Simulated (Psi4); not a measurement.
Here is a job for Psi4.
```
memory 2 GB

molecule mol {
0 2
  C     0.637305    1.870053   -0.013944
  C     0.720085    0.402568   -0.007129
  C    -0.680967   -0.259710    0.006131
  C    -0.578777   -1.778271    0.013066
  H    -1.570814   -2.224755    0.022342
  H     0.521816    2.413063    0.904085
  H     0.508790    2.403784   -0.935675
  H    -0.039361   -2.121966    0.893137
  H    -0.051852   -2.130863   -0.871042
  H     1.245726    0.047094   -0.897555
  H     1.258307    0.056056    0.879305
  H    -1.235493    0.070423   -0.874191
  H    -1.222996    0.079324    0.890842
}

set basis 6-31g
set reference uks

energy('svwn')
print_variables()
```

Q: What does this run give for the nuclear repulsion energy, total energy, dipole moment, number of basis functions, <S^2>?

A: 
```
Property                          Value
-------------------------  ------------
nuclear repulsion energy    123.6948 Eh
total energy               -156.8427 Eh
dipole moment                    0.43 D
number of basis functions            54
<S^2>                             0.752
```

These values belong to the state on which the SCF converged, which isn't shown to be the lowest.

Q: Roughly what does it cost on one core?

A: very roughly 12 core-seconds.
